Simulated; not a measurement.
The gradient vanishes at this geometry of [GeI4]+.

```xyz
5

I     -0.8075     2.2383    -0.2890
Ge     0.0345    -0.2338    -0.1720
I     -1.7738    -1.8996    -0.4399
I      0.4033     0.5071     2.3077
I      2.1436    -0.6119    -1.4068
```
Charge +1, spin multiplicity 2.

Minimum or saddle, according to PBE/def2-TZVP with def2 ECPs, unrestricted?

Minimum. Harmonic wavenumbers (cm⁻¹): 43, 56, 65, 72, 82, 154, 172, 264, 292. At this point <S²> = 0.75. Spin–orbit coupling is left out, which matters for heavy atoms.
